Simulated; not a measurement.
Consider the ligand exchange at the Si–O bond: `CCO[SiH2]OC` + `CO[SiH2]S` → `CO[SiH2]S[SiH2]OC` + ethanol.

Gas-phase electronic energies from the program, PBE0-D4/def2-TZVP geometries. CBS: MP2 limit from def2 TZ/QZ plus the TZ coupled-cluster correction, frozen cores. This one scheme is used for every species. Functionals use def2-TZVPP. HSE06 is defined as in plane-wave codes. Each species was taken in one conformer, which may not be the lowest.

Problem. Is it downhill or uphill in electronic energy at CCSD(T)/CBS, and by how much? (Best estimate.)

Solution. Computed: Uphill: ΔE = +40.1 kJ/mol.

Problem. What do these levels give: LDA (SPW92), revPBE-D4, r2SCAN-D4, HSE06-D4, BHLYP-D4, ωB97X-V, PBE0, MP2/def2-SVP, CCSD(T)/def2-SVP, SCS-MP2/def2-TZVPP, SCS-MP2/def2-QZVPP, MP2/CBS(def2)? (Estimate.)

Solution. Computed: LDA (SPW92) 33.5, revPBE-D4 24.9, r2SCAN-D4 37.4, HSE06-D4 29.8, BHLYP-D4 43.3, ωB97X-V 40.8, PBE0 37.4, MP2/def2-SVP 38.5, CCSD(T)/def2-SVP 40.4, SCS-MP2/def2-TZVPP 46.5, SCS-MP2/def2-QZVPP 45.3, MP2/CBS(def2) 36.7 kJ/mol.

Largest T1 diagnostic among the species: 0.012.

The D4 term adds −13.2 kJ/mol with B3LYP and −7.6 kJ/mol with PBE0; it sums over pairs of atoms, weighted by their polarisabilities, and B3LYP, whose exchange is more repulsive, gets the larger term. Leaving LDA and LC-ωPBE aside and taking each functional with its dispersion term where it has one, the values, not all of them listed here, spread over 24.6 kJ/mol, from revPBE-D4 to B2PLYP.

B3LYP here is the variant with VWN-RPA as its local correlation; programs differ in this.

Wall times of runs on species here (9 to 17 atoms): revPBE-D4/def2-TZVPP single point (4 runs), 1.8 to 4.8 s each on 2 to 3 threads, plus one NVIDIA H100 GPU for 2 of the runs; PBE0-D4/def2-TZVP vibrational analysis (3 runs), 42 to 77 s each on 2 to 3 threads, plus one NVIDIA H100 GPU for 2 of the runs. The processor was AMD EPYC 7R13 (where recorded). Some hosts and some GPUs were shared with other jobs. The program was a development build.
